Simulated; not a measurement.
All-electron atom: Pa+ in [Rn] 5f2.25 7s1.75 (fractional occupations, a model configuration). Calculated with a radial shooting solver on a logarithmic mesh with Libxc functionals: scalar-relativistic Kohn-Sham, PBE, spin-polarised, spherical densities, point nucleus; open shells are filled with parallel spins first (spin-orbit coupling, left out, can overturn this in heavy ions).

Radial electron density D(r) = 4 pi r^2 rho(r):

```
   r/bohr * D(r) (the largest magnitude, 177, reaches the edge; | marks zero)
 0.001674 |           *
 0.001965 |              *
 0.002306 |                 *
 0.002684 |                    *
  0.00315 |                       *
 0.003697 |                           *
 0.004338 |                              *
 0.005091 |                                  *
 0.005974 |                                     *
 0.006955 |                                       *
 0.008162 |                                        *
 0.009578 |                                        *
  0.01124 |                                      *
  0.01319 |                                     *
  0.01548 |                                   *
  0.01816 |                                   *
  0.02115 |                                    *
  0.02482 |                                        *
  0.02912 |                                             *
  0.03417 |                                                   *
   0.0401 |                                                      *
  0.04706 |                                                      *
  0.05479 |                                                  *
   0.0643 |                                             *
  0.07545 |                                           *
  0.08854 |                                             *
   0.1039 |                                                  *
   0.1219 |                                                    *
    0.142 |                                                *
   0.1666 |                                       *
   0.1955 |                                *
   0.2294 |                                *
   0.2692 |                                    *
   0.3159 |                                    *
   0.3678 |                               *
   0.4316 |                     *
   0.5065 |              *
   0.5944 |           *
   0.6975 |          *
   0.8185 |         *
   0.9605 |      *
    1.118 |    *
    1.312 |   *
     1.54 |  *
    1.807 | *
    2.121 |*
    2.489 |*
    2.897 |*
      3.4 *
     3.99 *
    4.682 *
    5.494 *
    6.448 *
    7.506 *
    8.809 *
    10.34 *
```

D(r) has 4 maxima, at r = 0.00877, 0.0431, 0.120, 0.296 bohr, and minima at 0.0176, 0.0761, 0.212 bohr, inside which lie 1.85, 10.87, 30.04 electrons.

Run time: the calculation behind this took 0.42 s (wall time) on one thread (processor not recorded).
